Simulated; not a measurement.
Values are calculated unless marked as measured or tabulated.
Species: Rg4+. Configuration: [Rn] 5f14 6d(3/2: 4, 5/2: 3) (not the ground configuration).

Level of theory: Dirac Kohn-Sham, BLYP, spin-unpolarised, spherical densities, finite nucleus; Fermi nuclear charge, rms radius 6.05 fm (estimated from 0.836 A^(1/3) + 0.57 fm) (a radial shooting solver on a logarithmic mesh with Libxc functionals).

Energy parts (Ry):
total: -92390.7074
kinetic: 130517.1270
electron-nucleus: -254245.2431
Hartree: 32718.4344
exchange-correlation: -1381.0257

Orbitals (lengths in bohr, moments of r in powers of bohr; <r^-3> diverges for s and p1/2):
[
 {"orbital": "1s1/2", "occ.": "2", "eigenvalue (Ry)": "-13727.53", "<r^2>": "0.0001456", "<r^-3>": "-", "small-component weight": "2.01e-01"},
 {"orbital": "2s1/2", "occ.": "2", "eigenvalue (Ry)": "-2778.659", "<r^2>": "0.002070", "<r^-3>": "-", "small-component weight": "4.95e-02"},
 {"orbital": "2p1/2", "occ.": "2", "eigenvalue (Ry)": "-2708.168", "<r^2>": "0.001336", "<r^-3>": "-", "small-component weight": "5.02e-02"},
 {"orbital": "2p3/2", "occ.": "4", "eigenvalue (Ry)": "-1951.056", "<r^2>": "0.002484", "<r^-3>": "71570", "small-component weight": "3.81e-02"},
 {"orbital": "3s1/2", "occ.": "2", "eigenvalue (Ry)": "-744.3668", "<r^2>": "0.01367", "<r^-3>": "-", "small-component weight": "1.74e-02"},
 {"orbital": "3p1/2", "occ.": "2", "eigenvalue (Ry)": "-709.4420", "<r^2>": "0.01193", "<r^-3>": "-", "small-component weight": "1.75e-02"},
 {"orbital": "3p3/2", "occ.": "4", "eigenvalue (Ry)": "-526.8586", "<r^2>": "0.01790", "<r^-3>": "19370", "small-component weight": "1.39e-02"},
 {"orbital": "3d3/2", "occ.": "4", "eigenvalue (Ry)": "-471.5276", "<r^2>": "0.01311", "<r^-3>": "3508", "small-component weight": "1.38e-02"},
 {"orbital": "3d5/2", "occ.": "6", "eigenvalue (Ry)": "-439.9549", "<r^2>": "0.01463", "<r^-3>": "2352", "small-component weight": "1.30e-02"},
 {"orbital": "4s1/2", "occ.": "2", "eigenvalue (Ry)": "-213.3471", "<r^2>": "0.06154", "<r^-3>": "-", "small-component weight": "6.76e-03"},
 {"orbital": "4p1/2", "occ.": "2", "eigenvalue (Ry)": "-196.2153", "<r^2>": "0.05968", "<r^-3>": "-", "small-component weight": "6.69e-03"},
 {"orbital": "4p3/2", "occ.": "4", "eigenvalue (Ry)": "-144.4245", "<r^2>": "0.08384", "<r^-3>": "5651", "small-component weight": "5.30e-03"},
 {"orbital": "4d3/2", "occ.": "4", "eigenvalue (Ry)": "-117.6096", "<r^2>": "0.07971", "<r^-3>": "999.5", "small-component weight": "5.07e-03"},
 {"orbital": "4d5/2", "occ.": "6", "eigenvalue (Ry)": "-109.1602", "<r^2>": "0.08662", "<r^-3>": "646.1", "small-component weight": "4.79e-03"},
 {"orbital": "4f5/2", "occ.": "6", "eigenvalue (Ry)": "-73.94249", "<r^2>": "0.07446", "<r^-3>": "175.2", "small-component weight": "4.43e-03"},
 {"orbital": "4f7/2", "occ.": "8", "eigenvalue (Ry)": "-71.46726", "<r^2>": "0.07750", "<r^-3>": "158.9", "small-component weight": "4.31e-03"},
 {"orbital": "5s1/2", "occ.": "2", "eigenvalue (Ry)": "-56.91019", "<r^2>": "0.2391", "<r^-3>": "-", "small-component weight": "2.54e-03"},
 {"orbital": "5p1/2", "occ.": "2", "eigenvalue (Ry)": "-49.28191", "<r^2>": "0.2483", "<r^-3>": "-", "small-component weight": "2.44e-03"},
 {"orbital": "5p3/2", "occ.": "4", "eigenvalue (Ry)": "-34.57724", "<r^2>": "0.3460", "<r^-3>": "1596", "small-component weight": "1.87e-03"},
 {"orbital": "5d3/2", "occ.": "4", "eigenvalue (Ry)": "-23.42837", "<r^2>": "0.3928", "<r^-3>": "253.9", "small-component weight": "1.63e-03"},
 {"orbital": "5d5/2", "occ.": "6", "eigenvalue (Ry)": "-21.33492", "<r^2>": "0.4279", "<r^-3>": "160.5", "small-component weight": "1.52e-03"},
 {"orbital": "5f5/2", "occ.": "6", "eigenvalue (Ry)": "-8.27256", "<r^2>": "0.6067", "<r^-3>": "31.52", "small-component weight": "1.08e-03"},
 {"orbital": "5f7/2", "occ.": "8", "eigenvalue (Ry)": "-7.84307", "<r^2>": "0.6367", "<r^-3>": "28.03", "small-component weight": "1.04e-03"},
 {"orbital": "6s1/2", "occ.": "2", "eigenvalue (Ry)": "-12.62176", "<r^2>": "1.009", "<r^-3>": "-", "small-component weight": "7.39e-04"},
 {"orbital": "6p1/2", "occ.": "2", "eigenvalue (Ry)": "-9.91660", "<r^2>": "1.157", "<r^-3>": "-", "small-component weight": "6.46e-04"},
 {"orbital": "6p3/2", "occ.": "4", "eigenvalue (Ry)": "-6.92021", "<r^2>": "1.728", "<r^-3>": "305.3", "small-component weight": "4.38e-04"},
 {"orbital": "6d3/2", "occ.": "4", "eigenvalue (Ry)": "-3.80619", "<r^2>": "2.770", "<r^-3>": "32.54", "small-component weight": "2.70e-04"},
 {"orbital": "6d5/2", "occ.": "3", "eigenvalue (Ry)": "-3.54540", "<r^2>": "3.087", "<r^-3>": "19.72", "small-component weight": "2.41e-04"}
]

The highest occupied level is 6d5/2 at -48.238 eV. Summed over all electrons, <r^2> = 49.58 bohr^2, which gives a Langevin (diamagnetic) susceptibility term of -39.3 x 10^-6 cm^3/mol. The electron density at the nucleus is 3.199e+07 e/bohr^3.

Timing: the calculation behind this took 0.28 s on one thread (processor not recorded).
